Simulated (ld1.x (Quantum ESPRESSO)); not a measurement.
Transferability test, TM semilocal potential for Fe

- Element: iron
- Generator: ld1.x (Quantum ESPRESSO) 7.5
- Type: norm-conserving Troullier–Martins (semilocal form)
- Functional: PW91
- Relativity: scalar-relativistic
- Frozen core: [Ne]
- Valence charge: 16
- Reference configuration: 3s2 3p6 3d6.5 4s1.5 4p0
- Partial waves: 3s (bound): rc 0.75 bohr; 3p (bound): rc 1.25 bohr; 4f channel at -0.1 Ry: rc 1.50 bohr; 3d (bound): rc 1.40 bohr
- Local potential: the d channel
- Core correction: Bessel-smoothed model core inside 0.55 bohr

Occupied shells without a wave of their own: 4s. They enter only through the test configuration that unscreens the potential, and ld1.x also counts them in the model core charge.

Energies are relative to the spin-unpolarised reference configuration 3s2 3p6 3d6.5 4s1.5 4p0; without spin polarisation the order of configurations can differ from experiment.

ld1.x takes every shell without a wave as core, so the model core holds the 4s electrons as well and exchange and correlation see them twice. This cancels in the reference configuration, but the file is broken for other ones, and its errors say nothing about a proper core correction.

```
valence configuration  charge  ΔE all-electron (eV)  error AE − PS (meV)
  3s2 3p6 3d6 4s2 4p0       0                 0.737                  +15
  3s2 3p6 3d6 4s1 4p0      +1                 9.528                 -114
  3s2 3p6 3d6 4s0 4p0      +2                25.779                 -591
  3s1 3p6 3d6 4s2 4p0      +1               102.625                 -136
  3s2 3p6 3d7 4s1 4p0       0                -0.073                  -22
  3s2 3p6 3d6 4s1 4p1       0                 4.864                  -19
  3s2 3p6 3d6 4s0 4p2       0                 9.238                  -89
```

Levels in the configuration 3s2 3p6 3d6 4s1 4p0:

```json
{"level": "3s", "all-electron (eV)": "-102.562", "pseudo (eV)": "-102.724"}
{"level": "3p", "all-electron (eV)": "-68.648", "pseudo (eV)": "-68.804"}
{"level": "3d", "all-electron (eV)": "-16.049", "pseudo (eV)": "-16.189"}
{"level": "4s", "all-electron (eV)": "-12.389", "pseudo (eV)": "-12.680"}
```

Cost: the calculation behind this took 1.8 s on one thread (processor not recorded).
